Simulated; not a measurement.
A set of 12 reactions (ligand exchange), with CCSD(T)/CBS values in kJ/mol:

```json
{"reaction": "`C#CB(C)C` + H–F → `CB(C)F` + `C#C`", "ΔE": "-93.8"}
{"reaction": "`OC(F)[SiH3]` + `N=C[O][AlH2]` → `[AlH2][O]/C=N\\[SiH3]` + `OCF`", "ΔE": "-75.7"}
{"reaction": "`[SiH3][GeH2][SiH2][GeH2][GeH3]` + `[CH2]1[NH][AlH]1` → `[SiH3][N]1[CH2][AlH]1` + `[GeH3][SiH2][GeH2][GeH3]`", "ΔE": "-43.7"}
{"reaction": "`OCCBF` + `[OH][AlH][SH]` → `[OH][AlH][S]BF` + `CCO`", "ΔE": "-84.0"}
{"reaction": "`BC[SiH2][NH][AlH2]` + NH₃ → `BN` + `C[SiH2][NH][AlH2]`", "ΔE": "-124.3"}
{"reaction": "`OP[SiH2][GaH2]` + `[SiH3]CS` → `[SiH3]C[S][GaH2]` + `OP[SiH3]`", "ΔE": "-47.9"}
{"reaction": "`O[SiH]1C=C1[SiH3]` + `[OH][Sc]([F])[F]` → `[F][Sc]([F])[O][SiH3]` + `O[SiH]1C=C1`", "ΔE": "-93.8"}
{"reaction": "`CB(F)CCl` + `BNC` → `BN(C)B(C)F` + `CCl`", "ΔE": "-87.7"}
{"reaction": "`CC[O][In]([CH3])[Cl]` + H₂Se → `[CH3][In]([Cl])[SeH]` + `CCO`", "ΔE": "-78.3"}
{"reaction": "`[CH3][Al]([SiH3])[O][SiH3]` + `[NH2][AlH2]` → `[AlH2][NH][SiH3]` + `[CH3][Al]([OH])[SiH3]`", "ΔE": "56.0"}
{"reaction": "`C[S][Sn][F]` + `CNC` → `C[N](C)[Sn][F]` + CH₃SH", "ΔE": "40.9"}
{"reaction": "`B[O][GeH2][F]` + `NC(=O)S` → `BNC(=O)S` + `[OH][GeH2][F]`", "ΔE": "10.7"}
```

Gas-phase electronic energies from the program, PBE0-D4/def2-TZVP geometries. CBS: MP2 limit from def2 TZ/QZ plus the TZ coupled-cluster correction, frozen cores. This one scheme is used for every species. DFT in def2-TZVPP. B3LYP here is the variant with VWN-RPA as its local correlation; programs differ in this. Elements past krypton have def2 core potentials. For Ga, Ge, In, Sc, Se, Sn outer-core shells are correlated without core-valence functions, which leaves a few kJ/mol of doubt a bond. Scalar relativity is left out up to krypton. One conformer a species, not always the lowest. Close contacts that the SMILES don't draw, and that count in the energies: F···Al 2.04 Å in `[OH][AlH][S]BF`; Ga···O 2.19 Å in `OP[SiH2][GaH2]`.

(1) Give the mean, mean absolute and largest difference (level minus CCSD(T)/CBS, kJ/mol) for: PBE-D4, r2SCAN-D4, PBE0-D4, B3LYP-D4, B2PLYP, PBE, r2SCAN, MP2/def2-TZVPP, HF/def2-QZVPP, MP2/def2-QZVPP, SCS-MP2/def2-QZVPP, HF/CBS(def2), MP2/CBS(def2), CCSD/CBS(def2). (Best estimate.)

The largest T1 diagnostic in the set is 0.017, for `C[N](C)[Sn][F]` (customary mark 0.02).

CCSD(T)/CBS is a level of theory with its own doubt, and the functionals carry their triple-zeta basis error, so these figures describe this set and don't rank the functionals.

## Answers

(1) The calculation gave: 
| level | mean | mean absolute | largest |
| --- | --- | --- | --- |
| PBE-D4 | 4.6 | 7.0 | 17.2 |
| r2SCAN-D4 | 0.6 | 2.6 | 6.6 |
| PBE0-D4 | 2.8 | 5.5 | 11.4 |
| B3LYP-D4 | 0.9 | 3.8 | 7.6 |
| B2PLYP | -1.4 | 4.1 | -8.5 |
| PBE | 3.8 | 7.0 | 14.4 |
| r2SCAN | 0.2 | 2.9 | 7.3 |
| MP2/def2-TZVPP | -2.3 | 3.1 | -8.8 |
| HF/def2-QZVPP | -5.7 | 16.0 | -28.3 |
| MP2/def2-QZVPP | -2.3 | 3.2 | -8.0 |
| SCS-MP2/def2-QZVPP | -2.7 | 3.4 | -11.2 |
| HF/CBS(def2) | -5.8 | 16.1 | -28.6 |
| MP2/CBS(def2) | -2.0 | 3.4 | -7.2 |
| CCSD/CBS(def2) | -0.4 | 2.2 | 4.8 |

Wall times of runs on species here (2 to 17 atoms): PBE-D4/def2-TZVPP single point (47 runs), 0.2 to 4.9 s each on 2 to 4 threads, plus one NVIDIA H100 GPU for 3 of the runs; B3LYP-D4/def2-TZVPP single point (47 runs), 0.25 to 10 s each on 2 to 4 threads, plus one NVIDIA H100 GPU for 3 of the runs; r2SCAN-D4/def2-TZVPP single point (47 runs), 0.5 to 8.5 s each on 2 to 4 threads, plus one NVIDIA H100 GPU for 3 of the runs; MP2/def2-QZVPP single point (38 runs), 4.1 to 57 s each on 2 to 4 threads, plus one NVIDIA H100 GPU for 5 of the runs; PBE0-D4/def2-TZVP relaxation (47 runs), 0.76 s to 3.7 min each on 2 to 4 threads, plus one NVIDIA H100 GPU for 5 of the runs; PBE0-D4/def2-TZVP vibrational analysis (38 runs), 1.2 s to 5.2 min each on 2 to 4 threads, plus one NVIDIA H100 GPU for 2 of the runs. They ran on various AMD EPYC, Arm Neoverse and Intel Xeon processors (where recorded). Some hosts and some GPUs were shared, so the times are rough. The program was a development build.
